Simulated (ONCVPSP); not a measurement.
**Scattering properties, ONCV potential for Be (Z = 4)**

- Element: Be
- Generator: ONCVPSP 4.0.1
- Type: optimised norm-conserving Vanderbilt (ONCV)
- Functional: LDA (Perdew-Wang 92)
- Relativity: scalar-relativistic
- Frozen core: [He]
- Valence charge: 2
- Reference configuration: 2s0.5 (charge +1.5)
- Partial waves: 2s: rc 1.65 bohr, ncon 4, nbas 8, qcut 4.3 1/bohr, 2 projectors, debl 3.9 Ha; p scattering state at 0.15 Ha: rc 1.75 bohr, ncon 4, nbas 8, qcut 3.8 1/bohr, 1 projector
- Local potential: polynomial inside 1.15 bohr (lpopt 2, dvloc0 3 Ha)
- Core correction: polynomial model core, fcfact 0.15

In the p channel the program set the typed energies aside and used 0.050 Ha.

The phase is arctan(r·R′/R) of the radial function R(r), unwrapped; energies in Ha, scanned from -2 to 5 Ha. A pole is an energy at which the radial function vanishes at the test radius. The pseudo phase is shifted by a multiple of π to meet the all-electron one at the reference energy, and phase errors are pseudo minus all-electron; the curves can meet again beyond the range given. Levels narrower than the energy grid can be missing from the lists of poles.

```csv
channel,radius (bohr),reference energy (Ha),"poles, all-electron","poles, pseudo",unbroken range about the reference energy with phases within 0.05 rad,phase error 1 Ha above the reference energy (rad)
s,1.68,-0.66,1.60,1.59,below 4.4,-0.001
p,1.78,0.05,0.69,0.71,below 1.6,+0.013
```

Phases in the s channel:

```csv
E (Ha),all-electron,pseudo
-1.98,0.884,0.878
-1.80,0.790,0.785
-1.62,0.666,0.661
-1.44,0.499,0.495
-1.26,0.279,0.276
-1.08,0.006,0.004
-0.90,-0.292,-0.293
-0.72,-0.569,-0.569
-0.54,-0.795,-0.795
-0.36,-0.967,-0.968
-0.18,-1.096,-1.097
0.00,-1.194,-1.196
0.18,-1.271,-1.272
0.36,-1.332,-1.334
0.54,-1.382,-1.384
0.72,-1.425,-1.426
0.90,-1.461,-1.463
1.08,-1.493,-1.495
1.26,-1.522,-1.523
1.44,-1.548,-1.550
1.62,-1.573,-1.575
1.80,-1.597,-1.598
1.98,-1.620,-1.622
2.16,-1.644,-1.645
2.34,-1.668,-1.669
2.52,-1.693,-1.694
2.70,-1.720,-1.720
2.88,-1.750,-1.750
3.06,-1.783,-1.784
3.24,-1.823,-1.823
3.42,-1.870,-1.870
3.60,-1.929,-1.930
3.78,-2.006,-2.009
3.96,-2.111,-2.118
4.14,-2.261,-2.279
4.32,-2.482,-2.525
4.50,-2.806,-2.891
4.68,-3.212,-3.337
4.86,-3.596,-3.726
```

The ONCVPSP run behind this took 1.3 s of wall time on one thread (processor not recorded).
